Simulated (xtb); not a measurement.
xtb input (GFN-FF):

```bash
xtb mol.xyz --gfnff --opt tight --chrg 1 --uhf 0
```
mol.xyz:
```
3

In     0.00000000     0.00000000     0.00000000
Cl     0.00000000     0.00000000     2.22420773
Cl    -0.00000000    -0.00000000    -2.22420773
```

Output:

```
           -------------------------------------------------
          |                Calculation Setup                |
           -------------------------------------------------

          ==================== Thresholds ====================
          CN  :   150.00000
          rep :   500.00000
          disp:  2500.00000
          HB1 :   250.00000
          HB2 :   450.00000

          Pauling EN used:
          Z :17  EN :  3.16
          Z :49  EN :  1.78
          electric field strengths (au): 0.000

           -------------------------------------------------
          |           Force Field Initialization            |
           -------------------------------------------------

          distances ...
          ----------------------------------------
          generating topology and atomic info file ...
          pair mat ...
          computing topology distances matrix with Floyd-Warshall algo ...
          making topology EEQ charges ...
          #fragments for EEQ constrain: 1
          ----------------------------------------
          generating topology and atomic info file ...
          pair mat ...
          computing topology distances matrix with Floyd-Warshall algo ...
          making topology EEQ charges ...
          #fragments for EEQ constrain: 1
          rings ...
          # BATM   0
          # H in HB   0
          doing iterative Hueckel for 2 subsystem(s) ...

  atom   neighbors  erfCN metchar sp-hybrid imet pi  qest     coordinates
    1  In      2    1.92   0.01         1    1    0   0.316    0.000000    0.000000    0.000000
    2  Cl      1    0.98   0.00         0    0    0   0.342    0.000000    0.000000    4.203143
    3  Cl      1    0.98   0.00         0    0    0   0.342   -0.000000   -0.000000   -4.203143

          #atoms :   3
          #bonds :   2
          #angl  :   1
          #tors  :   0
          #nmol  :   1
          #optfrag :   1
           -------------------------------------------------
          |                   G F N - F F                   |
          |          A general generic force-field          |
          |                  Version 1.0.3                  |
           -------------------------------------------------
          Number of HB bonds (bound hydrogen)     0
          Number of HB bonds (unbound hydrogen)   0
          Number of XB bonds                      0

 E+G (total)                   0 d,  0 h,  0 min,  0.000 sec
 distance/D3 list               ...        0 min,  0.000 sec (  1.179%)
[...]
.............................. CYCLE    4 ..............................
........................................................................
     iter. time                 ...        0 min,  0.000 sec
 * total energy  :     1.3449362 Eh     change       -0.3521780E-04 Eh
   gradient norm :     0.0001558 Eh/α   predicted    -0.3303117E-04 (  -6.21%)
   displ. norm   :     0.0037966 α      lambda       -0.3955947E-06
   maximum displ.:     0.0037966 α      in ANC's #3, #4, #1, ...

........................................................................
.............................. CYCLE    5 ..............................
........................................................................
     iter. time                 ...        0 min,  0.000 sec
 * total energy  :     1.3449360 Eh     change       -0.1588977E-06 Eh
   gradient norm :     0.0000719 Eh/α   predicted    -0.1971925E-06 (  24.10%)
   displ. norm   :     0.0011987 α      lambda       -0.5928780E-07
   maximum displ.:     0.0011987 α      in ANC's #3, #4, #1, ...

   *** GEOMETRY OPTIMIZATION CONVERGED AFTER 5 ITERATIONS ***

------------------------------------------------------------------------
 total energy gain   :        -0.0116078 Eh       -7.2840 kcal/mol
 total RMSD          :         0.3155182 a0        0.1670 Å
 total power (kW/mol):        -6.0952668 (step)********** (real)
------------------------------------------------------------------------

 ANCopt (total)                0 d,  0 h,  0 min,  0.002 sec
 optimizer setup                ...        0 min,  0.000 sec (  9.159%)
 model hessian                  ...        0 min,  0.000 sec (  2.048%)
 ANC generation                 ...        0 min,  0.000 sec ( 15.318%)
 coordinate transformation      ...        0 min,  0.000 sec (  2.474%)
 single point calculation       ...        0 min,  0.000 sec ( 15.073%)
 optimization log               ...        0 min,  0.000 sec ( 14.411%)
 hessian update                 ...        0 min,  0.000 sec (  0.902%)
 rational function              ...        0 min,  0.000 sec ( 22.515%)

================
 final structure:
================
3
 xtb: 6.7.1 (edcfbbe)
In          -0.00000000000000        0.00000000000000        0.00000000015090
Cl           0.00000000000000       -0.00000000000000        2.42869727468761
Cl           0.00000000000000        0.00000000000000       -2.42869727483851
Note: The following floating-point exceptions are signalling: IEEE_UNDERFLOW_FLAG IEEE_DENORMAL
normal termination of xtb

 Bond Distances (Angstroems)
 ---------------------------
In1-Cl2=2.4287       In1-Cl3=2.4287       Cl2-In1=2.4287       Cl3-In1=2.4287
 In Cl Rav=2.4287 sigma=0.0000  Rmin=2.4287  Rmax=2.4287     2

 selected bond angles (degree)
 --------------------
Cl3-In1-Cl2=180.00

 selected dihedral angles (degree)
 ---------------------------------

           -------------------------------------------------
          |                Final Singlepoint                |
           -------------------------------------------------
         :::::::::::::::::::::::::::::::::::::::::::::::::::::
         ::                     SUMMARY                     ::
         :::::::::::::::::::::::::::::::::::::::::::::::::::::
         :: total energy               1.344935998588 Eh    ::
         :: gradient norm              0.000071897603 Eh/a0 ::
         ::.................................................::
         :: bond energy               -0.065388319932 Eh    ::
         :: angle energy               0.000000000000 Eh    ::
         :: torsion energy             0.000000000000 Eh    ::
         :: repulsion energy           0.009048988450 Eh    ::
         :: electrostat energy         1.402440938816 Eh    ::
         :: dispersion energy         -0.001165608746 Eh    ::
         :: HB energy                  0.000000000000 Eh    ::
         :: XB energy                  0.000000000000 Eh    ::
         :: bonded atm energy          0.000000000000 Eh    ::
         :: external energy            0.000000000000 Eh    ::
         :: add. restraining           0.000000000000 Eh    ::
         :: total charge               1.000000000000 e     ::
         :::::::::::::::::::::::::::::::::::::::::::::::::::::

           -------------------------------------------------
          |                Property Printout                |
           -------------------------------------------------

molecular dipole:
                 x           y           z       tot (Debye)
 q only:        0.000       0.000      -0.000       0.000
           -------------------------------------------------
          |                Geometry Summary                 |
           -------------------------------------------------

      molecular mass/u    :      185.7239618
   center of mass at/Å    :       -0.0000000       0.0000000       0.0000000
  moments of inertia/u·Å² :        0.5380978E-32   0.4182434E+03   0.4182434E+03
rotational constants/cm⁻¹ :        0.3132820E+34   0.4030580E-01   0.4030580E-01

optimized geometry written to: xtbopt.xyz

           -------------------------------------------------
          | TOTAL ENERGY                1.344935998588 Eh   |
          | GRADIENT NORM               0.000071897603 Eh/α |
           -------------------------------------------------
########################################################################
[WARNING] Runtime exception occurred
-1- gfnff_setup: Could not read topology file.
########################################################################

------------------------------------------------------------------------
------------------------------------------------------------------------
 total:
 SCF:
 ANC optimizer:
```
